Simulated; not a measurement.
Consider the ligand exchange at the Al–C bond: `O=[CH][Al]([OH])[SiH3]` + CH₃SH → `C[S][Al]([OH])[SiH3]` + `C=O`.

Calculated with an electronic-structure code (gas phase, PBE0-D4/def2-TZVP geometries, no zero-point term in ΔE). CCSD(T)/CBS adds triple-zeta CCSD(T) − MP2 to the extrapolated MP2 energy (def2 sets, frozen cores). This one scheme is used for every species. DFT in def2-TZVPP. Each species was taken in one conformer, which may not be the lowest.

`O=[CH][Al]([OH])[SiH3]`:

Cartesian coordinates in Å:
```
O 0.717 -0.277 -2.387
C 1.201 0.516 -1.607
Al 0.383 0.479 0.245
O 0.899 1.512 1.485
Si -1.412 -1.129 0.645
H 2.029 1.174 -1.976
H 1.588 2.170 1.426
H -1.913 -1.057 2.045
H -2.558 -0.871 -0.271
H -0.934 -2.517 0.395
```

CH₃SH:

Z-matrix (Å, degrees):
```
C
S 1 1.806
H 1 1.089 2 111.5
H 1 1.089 2 111.5 3 -123.8
H 1 1.090 2 106.2 3 118.1
H 2 1.342 1 97.1 3 61.9
```

`C[S][Al]([OH])[SiH3]`:

Z-matrix (Å, degrees):
```
C
S 1 1.822
H 1 1.090 2 112.2
H 1 1.089 2 108.4 3 -119.9
H 1 1.089 2 109.2 3 121.0
Al 2 2.178 1 101.8 3 -8.1
Si 6 2.444 2 122.4 1 0.9
O 6 1.694 2 119.1 1 -179.0
H 7 1.491 6 111.2 2 51.6
H 7 1.491 6 110.8 2 -67.0
H 7 1.488 6 111.7 2 172.4
H 8 0.956 6 124.8 2 0.6
```

`C=O`:

```xyz
4

C     0.003    0.004   -0.001
O    -0.757   -0.887    0.239
H    -0.143    0.685   -0.863
H     0.897    0.198    0.625
```

```csv
level,ΔE (eV)
r2SCAN-D4,-1.38
PBE0-D4,-1.37
B2PLYP,-1.31
r2SCAN,-1.37
```

(1) What does CCSD(T)/CBS give? (Best estimate.)

Largest T1 diagnostic among the species: 0.016.

Answers

(1) The calculation gave: -1.36 eV. The listed levels differ from it by -0.02, -0.01, 0.05, -0.01 eV.

From PBE to PBE0 (25 % exact exchange), in def2-TZVPP and without D4, ΔE moves by −0.06 eV. The D4 term adds −0.07 eV with B3LYP and −0.04 eV with PBE0; it sums over pairs of atoms, weighted by their polarisabilities, and B3LYP, whose exchange is more repulsive, gets the larger term.

B3LYP here is the variant with VWN-RPA as its local correlation; programs differ in this.

CCSD(T)/CBS has its own doubt, a few kJ/mol and more with outer-core shells, so smaller differences from it don't rank the levels.

Wall times of runs on species here (4 to 12 atoms): PBE0-D4/def2-TZVPP single point (4 runs), 0.35 to 3.9 s each; r2SCAN-D4/def2-TZVPP single point (4 runs), 0.65 to 5.5 s each; PBE0-D4/def2-TZVP vibrational analysis (3 runs), 4 s to 2.1 min each; PBE0-D4/def2-TZVP relaxation (4 runs), 2.7 to 73 s each; CCSD(T)/def2-TZVPP single point (4 runs), 1 s to 3.1 min each. They ran on 2 to 4 threads of various Arm Neoverse and Intel Xeon processors (where recorded). Some hosts were shared, and the program was a development build.
